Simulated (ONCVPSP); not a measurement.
## Plane-wave convergence, ONCV potential for Tm

- Element: Tm (Z = 69)
- Generator: ONCVPSP 4.0.1
- Type: optimised norm-conserving Vanderbilt (ONCV)
- Functional: PBEsol
- Relativity: scalar-relativistic
- Frozen core: [Kr] 4d10
- Valence charge: 23
- Reference configuration: 4f13 5s2 5p6 5d0.5 6s1.5
- Partial waves: 5s+6s: rc 2.25 bohr, ncon 4, nbas 9, qcut 5.8 1/bohr, 2 projectors; 5p: rc 1.35 bohr, ncon 4, nbas 8, qcut 7.3 1/bohr, 2 projectors, debl 3.7 Ha; 5d: rc 2.50 bohr, ncon 4, nbas 8, qcut 4.1 1/bohr, 3 projectors, debl 3.1 Ha; 4f: rc 0.95 bohr, ncon 4, nbas 8, qcut 18.9 1/bohr, 1 projector
- Local potential: polynomial inside 0.90 bohr (lpopt 5, dvloc0 0 Ha)
- Core correction: none

**Question.** For each optimised wave give the share of its norm inside rc, the residual kinetic energy above qcut (Ha) and the cutoffs (Ha) for errors of 10, 1, 0.1 and 0.01 mHa per electron.

**Answer.**

```json
{"wave": "5s", "norm inside rc": "0.979", "residual KE": "3.8e-07", "10 mHa": "3.9", "1 mHa": "9.8", "0.1 mHa": "12.5", "0.01 mHa": "14.3"}
{"wave": "6s", "norm inside rc": "0.079", "residual KE": "8.1e-07", "10 mHa": "2.8", "1 mHa": "8.7", "0.1 mHa": "12.2", "0.01 mHa": "14.5"}
{"wave": "5p", "norm inside rc": "0.453", "residual KE": "2.9e-04", "10 mHa": "17.7", "1 mHa": "23.6", "0.1 mHa": "42.1", "0.01 mHa": "105.5"}
{"wave": "p projector 2", "norm inside rc": "0.070", "residual KE": "3.4e-04", "10 mHa": "17.2", "1 mHa": "23.9", "0.1 mHa": "41.2", "0.01 mHa": "137.1"}
{"wave": "5d", "norm inside rc": "0.310", "residual KE": "3.2e-04", "10 mHa": "5.2", "1 mHa": "7.3", "0.1 mHa": "14.0", "0.01 mHa": "35.6"}
{"wave": "d projector 2", "norm inside rc": "0.181", "residual KE": "1.3e-02", "10 mHa": "8.8", "1 mHa": "19.5", "0.1 mHa": "45.3", "0.01 mHa": "51.4"}
{"wave": "d projector 3", "norm inside rc": "0.141", "residual KE": "4.5e-01", "10 mHa": "11.2", "1 mHa": "18.5", "0.1 mHa": "36.1", "0.01 mHa": "60.6"}
{"wave": "4f", "norm inside rc": "0.725", "residual KE": "1.1e-04", "10 mHa": "129.8", "1 mHa": "147.5", "0.1 mHa": "204.8", "0.01 mHa": "not reached"}
```

The occupied waves need 148 Ha and 205 Ha for 1 and 0.1 mHa. Note: ghosts flagged at negative energy: s at -167.8 eV, d at -226.1 eV; GHOST(+) flagged for p at 146.6 eV. A true bound ghost makes a file unfit for plane-wave use. Tests left out (the all-electron energies of this program are off by 10 to 40 meV for near-neutral 4f atoms).

Cost: the ONCVPSP run behind this took 8.4 s of wall time on one thread (processor not recorded).
